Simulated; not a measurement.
The nuclear charge of the actinium ion Ac2+ is varied continuously with 87 electrons held in [Rn] 7s1. All-electron calculation, Dirac Kohn-Sham, LDA (Slater exchange, Perdew-Wang correlation), spin-unpolarised, spherical densities, point nucleus. Program: a radial shooting solver on a logarithmic mesh with Libxc functionals. By the Hellmann-Feynman theorem dE/dZ = E(electron-nucleus)/Z, the electronic potential at the nucleus.

Z	E (hartree)	E(electron-nucleus)/Z (hartree)	HOMO	e(HOMO) (eV)	<r> HOMO (bohr)
88	-25037.1790	-728.026	7s1/2	-7.943	4.256
88.5	-25402.9523	-735.075	7s1/2	-11.289	3.931
89	-25772.2616	-742.171	7s1/2	-14.938	3.677
89.5	-26145.1313	-749.316	7s1/2	-18.869	3.469
90	-26521.5868	-756.514	7s1/2	-23.065	3.293

The central difference of E at Z = 89 is -742.179 hartree, to compare with the third column; the second derivative is -14.2 hartree.

Cost: 5 timed runs behind this needed 0.18 s of wall time each, on one thread (processor not recorded).
